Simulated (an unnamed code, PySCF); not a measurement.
Ga2(mu-Cl)2(H)4 (Cl2Ga2H4), SMILES [Cl][GaH2].[Cl][GaH2] (of the two monomers; the molecule is their bridged dimer), neutral, multiplicity 1.

Coordinates come from a B3LYP-D3(BJ)/def2-SVP optimisation. The isomer is the one that the SMILES or the coordinates give; other isomers of the formula were not compared.

Vertical ionisation energy (IE) and electron affinity (EA) in eV. Rows of orbital energies are one-electron estimates. Where ΔSCF, EOM or ADC give a negative EA the extra electron is unbound and the value depends on the basis.

| level | IE | EA |
|---|---|---|
| −ε(HOMO), −ε(LUMO), r2SCAN/def2-TZVP (PySCF) | 7.53 | 1.47 |
| −ε(HOMO), −ε(LUMO), PBE/def2-TZVP (PySCF) | 7.18 | 1.81 |
| ΔSCF, PBE0/def2-SVPD (unnamed code), final states of multiplicity 2 and 2 | 10.31 | -0.24 |
| ΔSCF, PBE/def2-SVPD (unnamed code), final states of multiplicity 2 and 2 | 9.74 | -0.06 |

Task: What vertical singlet–triplet gap does ΔSCF give with PBE0/def2-SVPD (unnamed code) and with PBE/def2-SVPD (unnamed code)? (The exact figures need the calculation; the answer reports its results.)

Result: 5.98 and 5.22 eV (triplet above singlet where positive).
